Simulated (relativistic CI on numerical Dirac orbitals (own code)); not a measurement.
## Pa³⁺: N4,5 absorption edge

Computed with this model: Dirac-Coulomb-Breit CI, separate exchange-only KLI orbitals for each configuration, model QED (radiative potential, 1s self-energy scaled to tabulated hydrogen-like ionisation energies), valence Slater integrals scaled by 0.8, multiplet model of core-to-valence dipole absorption; configurations [Rn] 5f2 → [Kr] 4d9 4f14 5s2 5p6 5d10 5f3 6s2 6p6; 300 K; Lorentzian 3 eV and Gaussian 0.5 eV FWHM. Energies are those of the free ion, without screening or charge transfer. The branching ratio is the share of the lower-energy edge in the whole absorption, uncertain by about 0.02 where the edges overlap. S is read from ⟨S²⟩ = S(S + 1).

Case free ion, the dichroism is that of the ground state at zero temperature, magnetised by magnetic field 10 T along z. The dichroism I(Δm = −1) − I(Δm = +1), over the sum of the three polarisations, integrates to -0.0103 on the lower edge and -0.1044 on the upper edge. The branching ratio is 0.727.

Task: Use the orbital sum rule with 12 holes to get ⟨Lz⟩.

Result: For a d → f edge ⟨Lz⟩ = 3 × n_h × (sum of both integrals) in this sign convention = -4.13; the ground state itself has ⟨Lz⟩ = -4.72 and ⟨Sz⟩ = 0.72. The rule assumes one radial integral for both edges, which relativistic orbitals only approach.
